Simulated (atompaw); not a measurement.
# Pseudopotential generation for calcium (Ca): PAW (atompaw), LDA (PW92), scalar-relativistic.

```json
{
  "Element": "Ca (Z = 20)",
  "Generator": "atompaw 4.2.0.5",
  "Type": "PAW",
  "Functional": "LDA (PW92)",
  "Relativity": "scalar-relativistic",
  "Frozen core": "[Ne]",
  "Valence charge": "10",
  "Reference configuration": "3s2 3p6 3d0 4s2 4p0",
  "Partial waves": "3s (bound): rc 1.40 bohr; 4s (bound): rc 2.45 bohr; 3p (bound): rc 1.65 bohr; 4p (bound, empty): rc 3.00 bohr; 3d (bound, empty): rc 3.00 bohr; 3d channel at 1.2 Ry: rc 3.00 bohr",
  "Local potential": "vpsmatchnc scheme with l = 3 at 0 Ry, radius 2.55 bohr",
  "Core correction": "smooth core density matched at 1.95 bohr",
  "Augmentation charge": "sinc compensation charge, radius 2.40 bohr; PAW radius 3.00 bohr; waves and projectors: custom polynom vanderbiltortho"
}
```

(1) Estimate the cutoffs (Ry, on a coarse ladder) from which the occupation-weighted sum of valence levels, in a spherical-Bessel basis at the reference potential, stays within 10 and 1 mRy of its value at 400 Ry.

(2) Does the potential have ghost states?

(3) Is the overlap operator S = 1 + Σ q|β⟩⟨β| positive definite (Bessel basis up to 400 Ry)?

## Answers

(1) 25 Ry and 45 Ry.

(2) No extra level below or beside the all-electron valence levels (s, p, d, f tested). The logarithmic derivative shows an extra or strongly shifted pseudo pole above the reference energy (p near 0.81 Ry).

(3) Yes: its lowest eigenvalue is 0.50 (p channel).

The atompaw run behind this took 7.6 s of wall time on one thread (processor not recorded).
